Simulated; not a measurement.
Problem. Species: Bk3+. Configuration: [Rn] 5f8. Calculated with a radial shooting solver on a logarithmic mesh with Libxc functionals: scalar-relativistic Kohn-Sham, r2SCAN, spin-unpolarised, spherical densities, finite nucleus; meta-GGA in the generalised Kohn-Sham scheme; Fermi nuclear charge, rms radius 5.82 fm (estimated from 0.836 A^(1/3) + 0.57 fm). Some entries of the table are withheld. Estimate them.

| orbital | occ. | eigenvalue (Ry) | <r^2> (bohr^2) |
|---|---|---|---|
| 1s | 2 | -9718.814 | 0.0002247 |
| 2s | 2 | (1) | 0.003331 |
| 2p | 6 | -1515.369 | 0.003069 |
| 3s | 2 | -480.2071 | 0.02133 |
| 3p | 6 | -385.5367 | 0.02339 |
| 3d | 10 | -309.6790 | (2) |
| 4s | 2 | -128.2999 | 0.09730 |
| 4p | 6 | -97.34670 | 0.1151 |
| 4d | 10 | -68.31956 | 0.1249 |
| 4f | 14 | -38.45865 | 0.1203 |
| 5s | 2 | -30.82435 | 0.4062 |
| 5p | 6 | -21.05109 | 0.5189 |
| 5d | 10 | -11.24955 | 0.7053 |
| 6s | 2 | (3) | 1.944 |
| 6p | 6 | -3.77181 | 2.936 |
| 5f | 8 | -2.32426 | 1.617 |

Solution. 
(1) 2s eigenvalue (Ry): -1859.598
(2) 3d <r^2> (bohr^2): 0.01959
(3) 6s eigenvalue (Ry): -6.13568

The run behind this took 0.16 s (wall time) on one thread (processor not recorded).
